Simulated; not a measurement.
The numbers below are computed, except where a source is named.
All-electron atom: Lr I in [Rn] 5f14 7s2 7p1. Level of theory: scalar-relativistic Kohn-Sham, PBEsol, spin-polarised, spherical densities, finite nucleus; open shells are filled with parallel spins first (spin-orbit coupling, left out, can overturn this in heavy ions); Fermi nuclear charge, rms radius 5.95 fm (estimated from 0.836 A^(1/3) + 0.57 fm) (a radial shooting solver on a logarithmic mesh with Libxc functionals).

Unscreened Slater integrals over Kohn-Sham orbitals (eV). They are taken over the spin-up orbitals. Empty in this configuration: 6d.

integral     value
F0(7p,7p)   4.8302
F2(7p,7p)   2.6058
F0(7p,7s)   5.6258
G1(7p,7s)   2.8212
F0(7p,5f)   6.3079
F2(7p,5f)  0.71882
G2(7p,5f)  0.17036
G4(7p,5f)  0.14946
F0(7p,6p)   6.1843
F2(7p,6p)   1.1521
G0(7p,6p)  0.18354
G2(7p,6p)  0.24746
F0(7p,6d)   5.7507
F2(7p,6d)   2.2250
G1(7p,6d)   1.8559
G3(7p,6d)   1.2445
F0(7s,7s)   7.3120
F0(7s,5f)   9.3640
G3(7s,5f)  0.42351
F0(7s,6p)   9.0406
G1(7s,6p)  0.92943
F0(7s,6d)   7.7612
G2(7s,6d)   3.3016
F0(5f,5f)   25.098
F2(5f,5f)   12.403
F4(5f,5f)   8.1014
F6(5f,5f)   5.9530
F0(5f,6p)   18.821
F2(5f,6p)   7.9114
G2(5f,6p)   4.8217
G4(5f,6p)   3.5913
F0(5f,6d)   11.273
F2(5f,6d)   2.8641
F4(5f,6d)   1.3804
G1(5f,6d)   1.3608
G3(5f,6d)   1.0254
G5(5f,6d)  0.77289
F0(6p,6p)   16.321
F2(6p,6p)   8.8934
F0(6p,6d)   10.736
F2(6p,6d)   4.4428
G1(6p,6d)   4.5343
G3(6p,6d)   2.7954
F0(6d,6d)   8.5374
F2(6d,6d)   4.2117
F4(6d,6d)   2.6994

Derived for the open shells (J is the average intra-shell exchange parameter used in DFT+U). 7p: J = F2/5 = 0.5212 eV.

The run behind this took 0.37 s on one thread (processor not recorded).
